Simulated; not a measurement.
C₄H₁₂Cl₄O₂Si⁺, that is trans-Si(OMe2)2Cl4 with one electron fewer. Total charge 1; doublet. Geometry r2SCAN-D4/def2-SVP, that of the neutral singlet; atoms count from 1.

```xyz
23

Si    0.024    0.045    0.063
O     0.826   -1.543    0.926
C     1.482   -2.586    0.180
C     0.484   -1.953    2.263
H     1.795   -2.158   -0.776
H     0.782   -3.419    0.018
H     2.359   -2.913    0.759
H    -0.272   -2.752    2.222
H     1.404   -2.305    2.753
H     0.086   -1.078    2.784
O    -0.764    1.661   -0.760
C    -1.977    1.627   -1.534
C    -0.010    2.871   -0.966
H    -2.528    0.729   -1.243
H    -1.729    1.597   -2.606
H    -2.558    2.529   -1.289
H     0.347    2.909   -2.007
H    -0.672    3.721   -0.744
H     0.834    2.855   -0.272
Cl   -1.884   -0.355    1.030
Cl    1.926    0.434   -0.919
Cl   -0.599   -1.161   -1.642
Cl    0.644    1.246    1.762
```

Single mean-field runs in def2-TZVP are fitted with def2-universal-jkfit.

Question: Estimate the Mulliken populations from the PBE0/def2-TZVP orbitals of the program.

Answer: 
```csv
atom,charge (e),spin (α − β)
Si1,0.40,-0.07
O2,-0.13,0.00
C3,-0.25,0.00
C4,-0.25,0.00
H5,0.17,0.00
H6,0.18,0.00
H7,0.17,0.00
H8,0.18,0.00
H9,0.17,0.00
H10,0.17,0.00
O11,-0.13,0.00
C12,-0.25,0.00
C13,-0.25,0.00
H14,0.17,0.00
H15,0.18,0.00
H16,0.17,0.00
H17,0.18,0.00
H18,0.17,0.00
H19,0.17,0.00
Cl20,-0.05,0.27
Cl21,-0.05,0.27
Cl22,-0.05,0.27
Cl23,-0.05,0.27
```
Mulliken values depend strongly on the basis.

Question: Where does the spin sit?

Answer: Summed by element: Si -0.07, O 0.00, C 0.00, H 0.00, Cl 1.08, of 1 unpaired in all. Largest on single atoms: Cl22 0.27, Cl20 0.27, Cl21 0.27.

Question: And the Mayer bond orders between heavy atoms (over 0.3)?

Answer: Si1–O2 0.66 (1.98 Å); Si1–O11 0.66 (1.98 Å); Si1–Cl20 0.99 (2.18 Å); Si1–Cl21 0.99 (2.18 Å); Si1–Cl22 0.99 (2.18 Å); Si1–Cl23 1.00 (2.17 Å); O2–C3 0.85 (1.44 Å); O2–C4 0.85 (1.44 Å); O11–C12 0.85 (1.44 Å); O11–C13 0.85 (1.44 Å).
